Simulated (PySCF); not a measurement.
Al(Cl)3(HOMe) (CH4AlCl3O), SMILES OC.[Cl][Al]([Cl])[Cl] (of its parts, which are bonded in the computed structure), neutral, multiplicity 1. Atoms are numbered in the order given.

```xyz
10

Al     0.0445    -0.1281     0.3028
Cl    -0.1681     1.9306     0.8053
Cl     2.0170    -0.9415     0.4444
Cl    -1.6099    -1.3746     0.7393
C     -0.6444     0.8998    -2.4535
O      0.0911    -0.0514    -1.6473
H     -0.3227     1.9350    -2.2269
H     -1.7083     0.7748    -2.1841
H     -0.5030     0.6542    -3.5225
H      1.0312    -0.1335    -1.9172
```
Charge 0, spin multiplicity 1.

The structure is a stationary point at PBE-D3(BJ)/def2-SVP. The structure was generated by enumeration; whether it is a known compound was not checked.

Computed with PBE-D3(BJ)/def2-SVP run with PySCF 2.14.0.

Frequencies are harmonic and unscaled.

```
mode  ν (cm⁻¹)  IR (km/mol)    moving atoms (share of kinetic energy)
----  --------  -----------  ----------------------------------------
1           28          0.9                   C 40 %, Cl 33 %, H 24 %
2          102          1.5                   Cl 54 %, C 28 %, H 13 %
3          123          1.4                                    H 88 %
4          127          3.8                           Cl 71 %, O 14 %
5          136          4.4                    Cl 73 %, C 9 %, Al 9 %
6          179         27.8          Cl 44 %, Al 20 %, O 18 %, C 12 %
7          197          4.2                   O 42 %, Cl 31 %, H 20 %
8          260          4.5  O 33 %, Cl 21 %, C 16 %, Al 15 %, H 15 %
9          365          1.8                           Cl 82 %, O 14 %
10         440        106.0                   Al 47 %, O 31 %, H 12 %
11         512         77.8                  H 63 %, Al 15 %, Cl 14 %
12         570        125.2                          Al 68 %, Cl 30 %
13         604        167.9                  Al 57 %, Cl 20 %, H 18 %
14        1003         54.9                    C 47 %, O 38 %, H 14 %
15        1058        114.8                             H 83 %, O 9 %
16        1133          0.3                            H 78 %, C 18 %
17        1282         66.3                    H 74 %, C 15 %, O 11 %
18        1409          1.4                             H 90 %, C 9 %
19        1415         12.3                                    H 95 %
20        1426         19.0                                    H 97 %
21        2992         18.7                                    H 98 %
22        3103          4.2                            H 90 %, C 10 %
23        3122          1.6                            H 90 %, C 10 %
24        3628        120.5                                    H 94 %
```
